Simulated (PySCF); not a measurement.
Run record: geometry optimisation, InMe2(nacnacH) (`[CH3][In]1([CH3])[NH]C=CC=[NH]->1`).

Computed with PBE0-D3(BJ)/def2-SVP geometry optimisation, gas phase, def2 core potentials past Kr (PySCF 2.14.0). Start geometry: GFN2-xTB. A driver script takes a list of jobs; this job's settings line and coordinates (Å) are shown.

Input:
```
{"job": {"xc": "PBE0", "basis": "def2-SVP", "d3": "d3bj", "grid": 1, "maxiter": 30, "shake": 0.03, "kind": "geom"}, "charge": 0, "multiplicity": 1}
In     0.866180    -0.051690     0.613600
C      0.329360     0.009970     2.765070
H     -0.791860     0.086250     2.878820
H      0.922410     0.872700     3.257760
H      0.694040    -0.916170     3.201370
C      2.688440     0.054960    -0.559400
H      2.491260    -0.058690    -1.609650
H      3.386960    -0.771890    -0.271150
H      3.235150     0.987160    -0.332160
N     -0.529230     1.459700    -0.322760
C     -1.567830     1.201370    -1.107240
C     -1.992860    -0.041550    -1.474980
C     -1.588980    -1.243800    -1.130070
N     -0.526670    -1.471610    -0.294130
H     -0.371650     2.426920    -0.219440
H     -2.095450     2.099490    -1.527570
H     -2.862630    -0.032300    -2.156970
H     -2.059190    -2.130850    -1.477230
H     -0.290210    -2.486500    -0.149270
```

Output:
```
step   0  E = -496.20638338  max force = 0.089514
step   1  E = -496.21966141  max force = 0.048299
step   2  E = -496.22026705  max force = 0.052873
step   3  E = -496.22981606  max force = 0.004754
step   4  E = -496.23005190  max force = 0.003093
step   5  E = -496.23012936  max force = 0.002395
step   6  E = -496.23022083  max force = 0.000799
step   7  E = -496.23026050  max force = 0.000479
step   8  E = -496.23027938  max force = 0.000630
step   9  E = -496.23028636  max force = 0.000378
optimisation converged
```

Energies in Eh; «max force» is the largest Cartesian gradient component in Eh/bohr.

**Question.** Give the first gradient maximum in eV/Å.

**Answer.** With 1 Eh/bohr = 51.422 eV/Å, 4.603 eV/Å.

**Question.** How much energy does the optimisation release, in kJ/mol?

**Answer.** E(step 0) − E(last step) = 0.023903 Eh, which is 62.8 kJ/mol.

In short: final energy -496.23029 Eh after 9 steps; dipole 1.32 D.

**Question.** Give the final coordinates.

**Answer.** 0.073 Å rms from the input after alignment:
```
atom  x, y, z in Å
In1    0.8108    0.0167    0.5953
C2     0.4123    0.0122    2.7255
H3    -0.6703    0.1096    2.8958
H4     0.9233    0.8460    3.2307
H5     0.7549   -0.9259    3.1879
C6     2.6930    0.0370   -0.4785
H7     2.4971   -0.0431   -1.5579
H8     3.3378   -0.8016   -0.1752
H9     3.2433    0.9719   -0.2922
N10   -0.5331    1.4936   -0.3654
C11   -1.5728    1.2247   -1.1239
C12   -2.0641   -0.0344   -1.4900
C13   -1.5404   -1.2759   -1.1073
N14   -0.4934   -1.5083   -0.3472
H15   -0.3822    2.4904   -0.2447
H16   -2.1352    2.0819   -1.5271
H17   -2.9450   -0.0499   -2.1320
H18   -2.0815   -2.1523   -1.4977
H19   -0.3172   -2.4992   -0.2116
```

Time: 3.8 min wall; peak memory 0.77 GiB. Hardware: one thread, Arm Neoverse V1 (aarch64), no GPU, on a shared host.
Labels such as C1 count atoms from 1, the log's own numbers from 0.
